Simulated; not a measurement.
Reaction (substitution at a C–F bond): `FC1N[SiH2]1` + NH₃ → `NC1N[SiH2]1` + H–F

Gas-phase electronic energies from the program, PBE0-D4/def2-TZVP geometries. CCSD(T)/CBS is the MP2 limit (def2-TZVPP, def2-QZVPP) plus CCSD(T) − MP2 in def2-TZVPP, frozen cores. This one scheme is used for every species. DFT in def2-TZVPP. HSE06 is defined as in plane-wave codes. Each species was taken in one conformer, which may not be the lowest.

```tsv
level	ΔE (kJ/mol)	difference from CCSD(T)/CBS
r2SCAN-D4	0.8	14.1
HSE06-D4	-6.2	7.1
B2PLYP	-2.4	10.9
PBE-QIDH	-10.8	2.5
revPBE	3.0	16.3
BLYP	9.7	23.0
r2SCAN0	-2.3	11.0
HSE06	-3.1	10.2
BHLYP	3.5	16.8
HF/def2-SVP	6.1	19.4
CCSD/def2-SVP	-5.4	7.9
HF/def2-QZVPP	6.0	19.3
SCS-MP2/def2-QZVPP	-13.7	-0.4
HF/CBS(def2)	6.0	19.3
MP2/CBS(def2)	-20.6	-7.3
CCSD/CBS(def2)	-11.4	1.9
CCSD(T)/CBS	-13.3	0
```

Largest T1 diagnostic among the species: 0.013.

At CCSD(T), def2-SVP lies +6.7 kJ/mol from the extrapolated value and def2-TZVPP +1.8 kJ/mol. The D4 term adds −6.2 kJ/mol with B3LYP and −3.3 kJ/mol with PBE0; it sums over pairs of atoms, weighted by their polarisabilities, and B3LYP, whose exchange is more repulsive, gets the larger term. In def2-TZVPP, CCSD(T) changes the Hartree–Fock value by −17.2 kJ/mol (the triples alone add −1.9 kJ/mol) and MP2 changes it by −24.5 kJ/mol.

B3LYP here is the variant with VWN-RPA as its local correlation; programs differ in this.

CCSD(T)/CBS has its own doubt, a few kJ/mol and more with outer-core shells, so smaller differences from it don't rank the levels.

Wall-clock times of runs on species here (2 to 10 atoms): CCSD(T)/def2-SVP single point (4 runs), 0.15 to 3.7 s each; r2SCAN-D4/def2-TZVPP single point (4 runs), 0.5 to 7 s each; PBE0-D4/def2-TZVP relaxation (4 runs), 0.76 to 71 s each; PBE0-D4/def2-TZVP vibrational analysis (4 runs), 1.2 s to 2.5 min each. They ran on 2 threads of AMD EPYC 7R13 or Arm Neoverse V1 (where recorded). Some hosts were shared, so the times are rough. The program was a development build.
